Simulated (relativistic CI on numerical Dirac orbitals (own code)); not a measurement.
Computed by Dirac-Coulomb-Breit CI, separate exchange-only KLI orbitals for each configuration, model QED, unscaled Slater integrals (own radial code, finite nucleus).

CI space (outside the closed core [Ar] 3d10): 4s²4p⁶4d⁷, 4s²4p⁶4d⁶4f, 4s²4p⁵4d⁸, 4s²4p⁵4d⁷4f, 4s4p⁶4d⁸, 4s4p⁶4d⁷4f, 4s²4p⁶4d⁶5s, 4s²4p⁶4d⁵4f5s, 4s²4p⁶4d⁶5p, 4s²4p⁵4d⁷5s, 4s²4p⁶4d⁶5f, 4p⁶4d⁸4f, 4s²4p⁶4d⁵5s5p, 4s²4p⁶4d⁶6s, 4s4p⁶4d⁷5s, 4p⁶4d⁹, 4p⁵4d¹⁰, 4p⁵4d⁹4f, 4s²4p⁶4d⁵5s², 4s²4p⁶4d⁴4f5s², 4s²4p⁵4d⁵4f5s², 4s4p⁶4d⁵4f5s², 4p⁶4d⁸5s, 4p⁵4d⁹5s, 4p⁵4d⁸4f5s, 4p⁶4d⁷5s², 4p⁶4d⁶4f5s², 4p⁵4d⁸5s², 4p⁵4d⁷4f5s². Double excitations out of closed p, d and f shells are left out; levels of such configurations are missing from the list, as are those of other unlisted configurations, and high levels can miss mixing partners.

At this charge energies of transitions that change n are usually good to better than 1 %, and those within a shell (Δn = 0) to a few per cent.

Outline of the computed level scheme of Cm LIV. Lowest level of each configuration: 4s²4p⁶4d⁷ ⁴F9/2 at 0.000 eV; 4s²4p⁶4d⁶4f ⁴G°9/2 at 297.850 eV; 4s²4p⁵4d⁸ ⁴F°9/2 at 321.785 eV.

Some strong electric-dipole decays among the lowest 45 levels: 4s²4p⁶4d⁶4f ⁴G°11/2 → 4s²4p⁶4d⁷ ⁴F9/2 (4.9e+11 s⁻¹); 4s²4p⁵4d⁸ ⁴F°9/2 → 4s²4p⁶4d⁷ ⁴F9/2 (4.7e+11 s⁻¹); 4s²4p⁵4d⁸ ²D°5/2 → 4s²4p⁶4d⁷ ²D5/2 (3.5e+10 s⁻¹); 4s²4p⁵4d⁸ ²D°5/2 → 4s²4p⁶4d⁷ ²P3/2 (1.4e+10 s⁻¹); 4s²4p⁶4d⁶4f ⁴F°9/2 → 4s²4p⁶4d⁷ ⁴F9/2 (1.1e+10 s⁻¹); 4s²4p⁶4d⁶4f ⁴G°11/2 → 4s²4p⁶4d⁷ ⁴F9/2 (9.5e+09 s⁻¹); 4s²4p⁵4d⁸ ⁴F°9/2 → 4s²4p⁶4d⁷ ⁴F7/2 (4.9e+09 s⁻¹); 4s²4p⁵4d⁸ ⁴G°11/2 → 4s²4p⁶4d⁷ ⁴F9/2 (4.2e+09 s⁻¹).

LS names give the leading component of a level, which can be under half, so a name can repeat, a term be missing and a line seem to break the LS rules.

Cost: the calculation behind this took 13 s on one thread of Intel Xeon Platinum 8488C (Sapphire Rapids). The host was shared with other jobs.
